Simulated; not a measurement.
Reaction (redistribution): `C[O][GaH2]` + `[NH2][SnH]([OH])[F]` → `C[O][GaH][OH]` + `[NH2][SnH2][F]`

Gas-phase electronic energies from the program, PBE0-D4/def2-TZVP geometries. CBS: MP2 limit from def2 TZ/QZ plus the TZ coupled-cluster correction, frozen cores. DFT in def2-TZVPP. B3LYP here is the variant with VWN-RPA as its local correlation; programs differ in this. Elements past krypton have def2 core potentials. For Ga, Sn outer-core shells are correlated without core-valence functions, which leaves a few kJ/mol of doubt a bond. Scalar relativity is left out up to krypton. One conformer a species, not always the lowest.

| level | ΔE (kJ/mol) | difference from CCSD(T)/CBS |
| --- | --- | --- |
| r2SCAN-D4 | -34.8 | -1.4 |
| B3LYP-D4 | -34.3 | -0.9 |
| ωB97X-V | -35.1 | -1.7 |
| ωB97M-V | -34.6 | -1.2 |
| B2PLYP | -36.8 | -3.4 |
| PBE | -32.7 | 0.7 |
| PBE0 | -35.5 | -2.1 |
| B3LYP | -34.8 | -1.4 |
| MP2/def2-TZVPP | -40.7 | -7.3 |
| SCS-MP2/def2-TZVPP | -39.8 | -6.4 |
| CCSD/def2-TZVPP | -40.5 | -7.1 |
| CCSD(T)/def2-TZVPP | -39.8 | -6.4 |
| HF/def2-QZVPP | -37.1 | -3.7 |
| MP2/def2-QZVPP | -36.6 | -3.2 |
| SCS-MP2/def2-QZVPP | -36.0 | -2.6 |
| MP2/CBS(def2) | -34.3 | -0.9 |
| CCSD(T)/CBS | -33.4 | 0 |

Largest T1 diagnostic among the species: 0.015.

CCSD(T)/CBS has its own doubt, a few kJ/mol and more with outer-core shells, so smaller differences from it don't rank the levels.

Wall-clock times of runs on species here (7 to 9 atoms): PBE0-D4/def2-TZVPP single point (4 runs), 1.6 to 4.9 s each on 2 threads; PBE0-D4/def2-TZVP vibrational analysis (3 runs), 2 to 2.7 min each on 2 threads, plus one NVIDIA H100 GPU for one of the runs. They ran on AMD EPYC 7R13 or Arm Neoverse V2 (where recorded). Some hosts and some GPUs were shared with other jobs. The program was a development build.
